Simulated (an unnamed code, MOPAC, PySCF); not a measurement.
Quantity: isomer energy relative to the lowest isomer of its set, in kcal/mol, for 25 gas-phase cases. Each level is set beside frozen-core CCSD(T)/cc-pVTZ (unnamed code) at the same geometry; that level has limits of its own, so these are differences and not errors against nature. The cases were drawn at random from main-group species without core potentials whose T1 diagnostic is under 0.02 (0.04 for open shells) and whose DFT solution showed no instability where it was tested. HF, MP2 and DFT values come from PySCF or the unnamed code, semi-empirical ones (differences of heats of formation) from MOPAC.

```csv
case,reference level,PBE-D3(BJ)/def2-TZVP
`N=BBN` against `B=NBN`,20.6,20.0
`C=BNC` against `C=CBN` (C–C–B–N torsion 180°),28.3,25.0
`[H]/N=C\N=[SiH2]` (N–C–N–Si torsion 87°) against `N#C[SiH2]N`,53.1,41.0
`B/C=C/N` against `C=CBN` (C–C–B–N torsion 180°),34.6,29.1
`B=BC` against `BB=C`,33.8,37.6
`C=NBC` against `C=CBN` (C–C–B–N torsion 180°),13.6,9.23
"`O=[SiH][SiH2]O` (O–Si–Si–O torsion 180°, Si–Si–O–H torsion 180°) against `O=[SiH]O[SiH3]` (O–Si–O–Si torsion 1°)",34.8,30.7
`C=NC=[SiH2]` (C–N–C–Si torsion 180°) against `N#CC[SiH3]`,48.4,40.0
"`O/[SiH]=[SiH]\O` (H–O–Si–Si torsion 52°, Si–Si–O–H torsion -118°) against `O=[SiH]O[SiH3]` (O–Si–O–Si torsion 1°)",41.3,36.4
`[SiH2]=C[SiH3]` against `C[SiH]=[SiH2]`,1.02,4.41
`[H]/N=C\N=B` against `N#CBN`,38.3,31.1
`C=[C+]C` against `C=C[CH2+]`,11.1,5.00
"`O/[SiH]=[SiH]/O` (H–O–Si–Si torsion -58°, Si–Si–O–H torsion 58°) against `O=[SiH]O[SiH3]` (O–Si–O–Si torsion 1°)",42.3,37.4
`[H]/N=[SiH]/C#C` against `C=[SiH]C#N`,18.5,16.8
`[H]/N=C\CB` against `C=CBN` (C–C–B–N torsion 180°),45.8,44.9
`C=BC#N` against `C#CB=N`,16.2,15.1
`BNC#N` against `N#CBN`,28.3,26.0
`[H]/N=[si]1/cn1` against `[H]/N=[SiH]/C#N`,35.4,29.1
`O[SiH]([SiH3])[SiH3]` (H–O–Si–Si torsion 57°) against `[SiH3]O[SiH2][SiH3]` (Si–O–Si–Si torsion 9°),23.6,19.1
`B=CC#N` against `C#CB=N`,26.4,25.6
`CCC[SiH3]` (C–C–C–Si torsion 180°) against `C[SiH](C)C`,21.5,22.4
"`O[SiH2][SiH2][SiH3]` (H–O–Si–Si torsion 178°, O–Si–Si–Si torsion 51°) against `[SiH3]O[SiH2][SiH3]` (Si–O–Si–Si torsion 9°)",21.3,17.4
`BNB=N` against `B=NBN`,14.4,14.6
`N=[si]1cc1` against `C=[SiH]C#N`,25.8,18.8
`N#CN[SiH3]` against `N#C[SiH2]N`,21.2,17.2
```

**Question.** How far do PBE and the other levels lie from the reference level over this set, and where does PBE do worst and best?

**Answer.** 
```tsv
level	cases	mean signed difference	mean absolute difference	largest
B3LYP-D3(BJ)/def2-TZVP	16	-1.35	2.12	-6.17
PBE-D3(BJ)/def2-TZVP	25	-3.43	4.09	-12.1
r2SCAN-D4/def2-TZVP	5	-0.04	2.48	-4.93
frozen-core MP2/cc-pVTZ	25	+1.19	1.86	+6.81
B3LYP/3-21G	22	+2.65	5.85	+20.9
B3LYP/6-311+G**	22	-1.12	1.57	-5.79
B3LYP/6-31G*	22	-1.23	3.93	-9.25
B3LYP/LANL2DZ	10	+1.24	9.14	+16.4
BP86/6-31G*	22	-3.06	4.81	-14.7
M06-2X/6-31G*	22	-0.92	3.60	-7.15
PBE/6-31G*	22	-3.31	5.47	-15.4
SVWN5/6-31G*	22	-4.57	6.41	-20.7
frozen-core MP2/6-31G*	22	+1.81	3.63	+14.3
HF/3-21G	22	+6.41	7.77	+28.5
HF/6-31G*	22	+1.88	5.76	+17.0
HF/STO-3G	22	+5.22	12.7	+48.0
HF/cc-pVTZ	25	+2.18	4.18	+11.6
AM1	22	+1.49	8.09	+27.3
PM3	22	-1.03	8.51	+25.0
PM6	22	+0.90	7.39	+22.8
PM7	22	-1.52	10.7	-24.8
```
PBE-D3(BJ)/def2-TZVP lies farthest off for `[H]/N=C\N=[SiH2]` (N–C–N–Si torsion 87°) against `N#C[SiH2]N` (-12.1 kcal/mol); `C=NC=[SiH2]` (C–N–C–Si torsion 180°) against `N#CC[SiH3]` (-8.44 kcal/mol); `[H]/N=C\N=B` against `N#CBN` (-7.18 kcal/mol). It lies closest for `BNB=N` against `B=NBN` (+0.14 kcal/mol); `N=BBN` against `B=NBN` (-0.62 kcal/mol); `B=CC#N` against `C#CB=N` (-0.77 kcal/mol).
